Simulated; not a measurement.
Final energies of [AgCl]+ in kcal/mol relative to the state "doublet", each level at its own relaxed geometry (unnamed code in def2-TZVP with def2 ECPs; correlated levels with the program's default frozen cores; the program runs unrestricted). A few starts can't show that the lowest structure is among them.

The multiplicity alone is fixed; the levels may sit in different spatial states of the open shells.

CCSD(T) started from a stationary point reached with PBE0/def2-TZVP with def2 ECPs, and so inherits that basin.

The structure taken as zero, at frozen-core CCSD(T)/def2-TZVP with def2 ECPs:

```xyz
2

Ag    -0.7707    -0.6792    -0.7397
Cl     0.7707     0.6792     0.7397
```
Charge +1, spin multiplicity 2.

```json
[
 {"state": "quartet", "ends at CCSD(T) as": "bonds of the start (C∞v)", "PBE": "91.8", "r2SCAN": "94.3", "B3LYP (VWN5)": "96.0", "PBE0": "100.5", "CCSD(T)": "___"},
 {"state": "doublet", "ends at CCSD(T) as": "bonds of the start (C∞v)", "PBE": "0.0", "r2SCAN": "0.0", "B3LYP (VWN5)": "0.0", "PBE0": "0.0", "CCSD(T)": "0.0"}
]
```

Problem. Estimate the withheld CCSD(T) energies.

Solution. 
- quartet, CCSD(T): 105.9

Frozen orbitals beyond the core potentials: 5. Spin–orbit coupling is left out, which matters for heavy atoms.
